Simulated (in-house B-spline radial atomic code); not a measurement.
wB97X excitations of No²⁺

Method: wB97X. Computed with a B-spline radial code for spherical atoms: linear response of the closed shell [Rn] 5f14 with the functional's adiabatic kernel; scalar-relativistic (spin-free one-electron X2C), finite nucleus, no spin-orbit coupling, no double excitations, S, P, D and F terms only; shells from n = 4 respond. Only terms of natural parity with L up to 3 were computed.

Spin-orbit coupling is strong here, so these LS terms don't match observed levels.

Command:
```bash
python run_td.py task.json out
```
Settings (radii: box in bohr, nucleus in fm):
```
Z                        102
electrons                100
configuration            [Rn] 5f14
hamiltonian              x2c
method                   wb97x
box_radius               29.48
rms_radius               5.89892
intervals                72
```

Run time, properties included: 20 s on 1 thread of Arm Neoverse N1 (shared host).

The lowest states, in the order of their Tamm-Dancoff energies; the method's threshold (minus the highest occupied level) is 25.299 eV. Labels give the largest channel, * marks a mixed state, and oscillator strengths are full-response dipole values. Semilocal kernels can invert the small singlet-triplet splittings of Rydberg terms. Energies in eV:

| state | full response | Tamm-Dancoff | oscillator strength |
| --- | --- | --- | --- |
| 5f → 7s 3F | 5.600 | 5.607 | - |
| 5f → 7s 1F | 5.694 | 5.701 | - |
| 5f → 6d 3P | 7.613 | 7.694 | - |
| 5f → 6d 3F | 8.058 | 8.092 | - |
| 5f → 6d 1F | 8.509 | 8.519 | - |
| 5f → 6d 1P | 9.537 | 9.936 | 0.286 |
| 5f → 7p 3D | 11.644 | 11.651 | - |
| 5f → 7p 1D | ? | ? | - |
| 5f → 8s 3F | ? | ? | - |
| 5f → 8s 1F | 15.568 | 15.569 | - |
| 5f → 7d 3P | 16.598 | 16.610 | - |
| 5f → 7d 3F | 16.777 | 16.782 | - |
| 5f → 7d 1F | 16.911 | 16.912 | - |
| 5f → 7d 1P | 17.034 | 17.085 | 0.00358 |
| 5f → 8p 3D | 17.629 | 17.631 | - |
| 5f → 8p 1D | 17.715 | 17.719 | - |

Where does 5f → 8s 3F lie?

At 15.489 eV in full response, 15.491 eV in Tamm-Dancoff.

Where does 5f → 7p 1D lie?

At 11.857 eV in full response, 11.868 eV in Tamm-Dancoff.

How large is the singlet-triplet splitting of 5f → 7s (F terms) in Tamm-Dancoff?

0.0942 eV, from the unrounded values.

What polarisabilities and dispersion coefficient does the method give?

Dipole 8.569 bohr³, quadrupole 20.57 bohr⁵, C6 60.78 hartree·bohr⁶ for two such species.
